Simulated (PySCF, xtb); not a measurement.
B(F)(Me)(SiH3) (CH6BFSi), SMILES CB(F)[SiH3].

GFN2-xTB run with xtb at its own geometry gives an orbital gap of 3.22 eV and a dipole moment of 1.45 D.

The structure is a stationary point at r2SCAN-D4/def2-SVP. A frequency run showed that this geometry is not a minimum.

Question: What does B3LYP/def2-TZVP run with PySCF give? (An estimate is asked for; the answer gives what the named calculation found.)

Answer: gap 6.33 eV (levels -7.79 and -1.46 eV), dipole 1.37 D.
